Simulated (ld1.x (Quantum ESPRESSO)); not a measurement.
Logarithmic derivatives: W, ultrasoft

| Item | Value |
| --- | --- |
| Element | tungsten (W) |
| Generator | ld1.x (Quantum ESPRESSO) 7.5 |
| Type | ultrasoft |
| Functional | LDA (PZ) |
| Relativity | fully relativistic |
| Frozen core | [Kr] 4d10 4f14 |
| Valence charge | 14 |
| Reference configuration | 5s2 5p6 5d5 6s1 6p0 |
| Partial waves | 5s (bound): rcut 1.75, rcutus 2.00 bohr; 6s (bound): rcut 1.75, rcutus 2.00 bohr; 5p (bound): rcut 1.65, rcutus 1.75 bohr; 6p (bound, empty): rcut 1.65, rcutus 1.75 bohr; 5d (bound): rcut 1.80, rcutus 2.10 bohr; 5d channel at 1.75 Ry: rcut 1.80, rcutus 2.10 bohr |
| Local potential | all-electron potential smoothed inside 1.50 bohr (lloc = -1) |
| Core correction | Bessel-smoothed model core inside 1.65 bohr |
| Augmentation charge | PSQ, inside the norm-conserving radii |

Open shells are filled in proportion to 2j + 1 (rel_dist='average').

The phase is arctan(r·u′/u) with u = r·R(r), unwrapped; energies in Ry, scanned from -8 to 5 Ry. A pole is an energy at which the radial function vanishes at the test radius. The pseudo phase is shifted by a multiple of π to meet the all-electron one at the reference energy, and phase errors are pseudo minus all-electron; the curves can meet again beyond the range given. Levels narrower than the energy grid can be missing from the lists of poles.

| channel | radius (bohr) | reference energy (Ry) | poles, all-electron | poles, pseudo | unbroken range about the reference energy with phases within 0.05 rad | phase error 1 Ry above the reference energy (rad) |
| --- | --- | --- | --- | --- | --- | --- |
| s | 2.29 | -0.40 | -5.58, 4.37 | -5.58, 4.33 | the whole range | -0.000 |
| p1/2 | 2.29 | -0.12 | -3.38 | -3.38 | the whole range | +0.001 |
| p3/2 | 2.29 | -0.08 | -2.53 | -2.53 | the whole range | +0.000 |
| d3/2 | 2.29 | -0.29 | 0.86 | 0.86 | below 4.8 | +0.000 |
| d5/2 | 2.29 | -0.24 | 1.01 | 1.01 | below 4.8 | +0.000 |

The ghost test of this file was not conclusive. Its overlap operator is not positive definite in a basis up to 400 Ry (lowest eigenvalue p1/2 -0.02), so the file is unfit for use: the generalised eigenproblem breaks down once the basis is large enough, and its test numbers describe a broken file.

Phases in the p1/2 channel:

```json
{"E (Ry)": "-8.00", "all-electron": "1.401", "pseudo": "1.401"}
{"E (Ry)": "-7.52", "all-electron": "1.393", "pseudo": "1.393"}
{"E (Ry)": "-7.04", "all-electron": "1.385", "pseudo": "1.385"}
{"E (Ry)": "-6.56", "all-electron": "1.375", "pseudo": "1.375"}
{"E (Ry)": "-6.08", "all-electron": "1.363", "pseudo": "1.363"}
{"E (Ry)": "-5.60", "all-electron": "1.346", "pseudo": "1.346"}
{"E (Ry)": "-5.12", "all-electron": "1.323", "pseudo": "1.323"}
{"E (Ry)": "-4.64", "all-electron": "1.282", "pseudo": "1.282"}
{"E (Ry)": "-4.16", "all-electron": "1.167", "pseudo": "1.167"}
{"E (Ry)": "-3.68", "all-electron": "-0.843", "pseudo": "-0.843"}
{"E (Ry)": "-3.20", "all-electron": "-1.651", "pseudo": "-1.651"}
{"E (Ry)": "-2.72", "all-electron": "-1.741", "pseudo": "-1.741"}
{"E (Ry)": "-2.24", "all-electron": "-1.789", "pseudo": "-1.789"}
{"E (Ry)": "-1.76", "all-electron": "-1.830", "pseudo": "-1.830"}
{"E (Ry)": "-1.28", "all-electron": "-1.875", "pseudo": "-1.875"}
{"E (Ry)": "-0.80", "all-electron": "-1.932", "pseudo": "-1.932"}
{"E (Ry)": "-0.32", "all-electron": "-2.012", "pseudo": "-2.012"}
{"E (Ry)": "0.16", "all-electron": "-2.139", "pseudo": "-2.139"}
{"E (Ry)": "0.64", "all-electron": "-2.367", "pseudo": "-2.367"}
{"E (Ry)": "1.12", "all-electron": "-2.823", "pseudo": "-2.822"}
{"E (Ry)": "1.60", "all-electron": "-3.527", "pseudo": "-3.525"}
{"E (Ry)": "2.08", "all-electron": "-4.043", "pseudo": "-4.040"}
{"E (Ry)": "2.56", "all-electron": "-4.302", "pseudo": "-4.300"}
{"E (Ry)": "3.04", "all-electron": "-4.441", "pseudo": "-4.439"}
{"E (Ry)": "3.52", "all-electron": "-4.526", "pseudo": "-4.524"}
{"E (Ry)": "4.00", "all-electron": "-4.584", "pseudo": "-4.582"}
{"E (Ry)": "4.48", "all-electron": "-4.627", "pseudo": "-4.624"}
{"E (Ry)": "4.96", "all-electron": "-4.660", "pseudo": "-4.657"}
```

The run behind this took 1.7 s of wall time on one thread (processor not recorded).
